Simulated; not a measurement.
All-electron atom: Mt in [Rn] 5f14 6d9 (a chosen configuration; the ground configuration is not known).

Method: Dirac Kohn-Sham, PBEsol, spin-unpolarised, spherical densities, finite nucleus; open shells fill j = l - 1/2 first; Fermi nuclear charge, rms radius 6.02 fm (estimated from 0.836 A^(1/3) + 0.57 fm); computed with a radial shooting solver on a logarithmic mesh with Libxc functionals.

Energy parts (eV):
total: -1195672.79
kinetic: 1656275.69
electron-nucleus: -3265222.74
Hartree: 431101.36
exchange-correlation: -17827.11

Orbitals (lengths in bohr, moments of r in powers of bohr; r(90%) holds 90 % of the orbital's charge):
| orbital | occ. | eigenvalue (eV) | r(90%) | small-component weight |
|---|---|---|---|---|
| 1s1/2 | 2 | -177725.0 | 0.0196 | 1.92e-01 |
| 2s1/2 | 2 | -35623.16 | 0.0684 | 4.70e-02 |
| 2p1/2 | 2 | -34672.52 | 0.0579 | 4.76e-02 |
| 2p3/2 | 4 | -25381.42 | 0.0751 | 3.67e-02 |
| 3s1/2 | 2 | -9461.170 | 0.167 | 1.65e-02 |
| 3p1/2 | 2 | -8997.639 | 0.159 | 1.66e-02 |
| 3p3/2 | 4 | -6765.910 | 0.190 | 1.33e-02 |
| 3d3/2 | 4 | -6035.474 | 0.169 | 1.32e-02 |
| 3d5/2 | 6 | -5640.761 | 0.177 | 1.25e-02 |
| 4s1/2 | 2 | -2650.903 | 0.345 | 6.37e-03 |
| 4p1/2 | 2 | -2425.973 | 0.343 | 6.29e-03 |
| 4p3/2 | 4 | -1797.351 | 0.402 | 5.04e-03 |
| 4d3/2 | 4 | -1445.334 | 0.399 | 4.81e-03 |
| 4d5/2 | 6 | -1340.827 | 0.415 | 4.55e-03 |
| 4f5/2 | 6 | -877.8706 | 0.399 | 4.20e-03 |
| 4f7/2 | 8 | -847.4858 | 0.406 | 4.09e-03 |
| 5s1/2 | 2 | -660.9989 | 0.675 | 2.37e-03 |
| 5p1/2 | 2 | -562.1181 | 0.693 | 2.26e-03 |
| 5p3/2 | 4 | -386.1762 | 0.812 | 1.75e-03 |
| 5d3/2 | 4 | -241.7712 | 0.882 | 1.52e-03 |
| 5d5/2 | 6 | -216.4820 | 0.920 | 1.41e-03 |
| 6s1/2 | 2 | -108.2369 | 1.42 | 6.58e-04 |
| 6p1/2 | 2 | -74.4735 | 1.55 | 5.64e-04 |
| 5f5/2 | 6 | -49.0707 | 1.17 | 9.67e-04 |
| 5f7/2 | 8 | -44.1586 | 1.20 | 9.26e-04 |
| 6p3/2 | 4 | -41.2912 | 1.93 | 3.71e-04 |
| 7s1/2 | 0 | -7.2617 | 4.11 | 7.92e-05 |
| 6d3/2 | 4 | -5.6284 | 3.07 | 1.72e-04 |
| 6d5/2 | 5 | -3.6176 | 3.50 | 1.40e-04 |
| 7p1/2 | 0 | -2.0398 | 6.05 | 3.82e-05 |

The highest occupied level is 6d5/2 at -3.618 eV. The configuration is held as typed, so some empty levels lie below it. Summed over all electrons, <r^2> = 80.55 bohr^2, which gives a Langevin (diamagnetic) susceptibility term of -63.8 x 10^-6 cm^3/mol.

The calculation behind this took 0.23 s of wall time on one thread (processor not recorded).
